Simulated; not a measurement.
Reactions of CH5FOSi (`OC[SiH2]F`).

Gas-phase electronic energies from the program, PBE0-D4/def2-TZVP geometries. CCSD(T)/CBS adds triple-zeta CCSD(T) − MP2 to the extrapolated MP2 energy (def2 sets, frozen cores). This one scheme is used for every species. Functionals use def2-TZVPP. For Ge outer-core shells are correlated without core-valence functions, which leaves a few kJ/mol of doubt a bond. Scalar relativity is left out up to krypton. Each species was taken in one conformer, which may not be the lowest.

```
                                                                 reaction  PBE-D4 (kJ/mol)  MP2/CBS(def2) (kJ/mol)  ωB97X-V (kJ/mol)  HF/CBS(def2) (kJ/mol)  CCSD(T)/CBS(def2) (kJ/mol)
                 `OC[SiH2]F` + `O[SiH](O)O` → `O[SiH](O)O[SiH2]F` + CH₃OH             -124                    -146              -138                   -169                        -143
                               `OC[SiH2]F` + `NBO` → `NBO[SiH2]F` + CH₃OH             -111                    -132              -125                   -152                        -129
                   `OC[SiH2]F` + `CO[SiH2]N` → `CO[SiH2]N[SiH2]F` + CH₃OH              -79                     -94               -87                   -103                         -92
`OC[SiH2]F` + `C[N]([SiH3])[GeH3]` → `CN([SiH3])[SiH2]F` + `O[CH2][GeH3]`              -55                     -60               -57                    -59                         -60
               `OC[SiH2]F` + `COB(O)C(C)C` → `C[SiH](F)CO` + `CC(C)B(O)O`             -109                    -116              -105                    -97                        -110
                                    `OC[SiH2]F` + H₂S → `OC[SiH2]S` + H–F               61                      63                74                     95                          68
                                `OC[SiH2]F` + `NBF` → `OCNBF` + `F[SiH3]`               37                      35                32                     22                          34
                     `OC[SiH2]F` + `NC[SiH3]` → `F[SiH2]NC[SiH3]` + CH₃OH              -75                     -87               -81                    -86                         -83
                              `OC[SiH2]F` + `BNCC` → `BN[SiH2]CO` + `CCF`              102                     115               103                    103                         109
                                   `OC[SiH2]F` + H₂O → `O[SiH2]F` + CH₃OH             -112                    -127              -124                   -148                        -124
```

Largest T1 diagnostic: 0.012, for `NBO[SiH2]F`.

Wall times of runs on species here (2 to 18 atoms): PBE-D4/def2-TZVPP single point (27 runs), 0.2 to 18 s each on 2 to 4 threads, plus one NVIDIA H100 GPU for 3 of the runs; wB97X-V/def2-TZVPP single point (27 runs), 0.4 to 31 s each on 2 to 4 threads, plus one NVIDIA H100 GPU for 3 of the runs; PBE0-D4/def2-TZVP relaxation (27 runs), 0.6 s to 3 min each on 2 to 4 threads, plus one NVIDIA H100 GPU for 4 of the runs; PBE0-D4/def2-TZVP vibrational analysis (17 runs), 0.8 s to 9.5 min each on 2 to 4 threads. They ran on various AMD EPYC, Arm Neoverse and Intel Xeon processors (where recorded). Some hosts and some GPUs were shared, and the program was a development build.
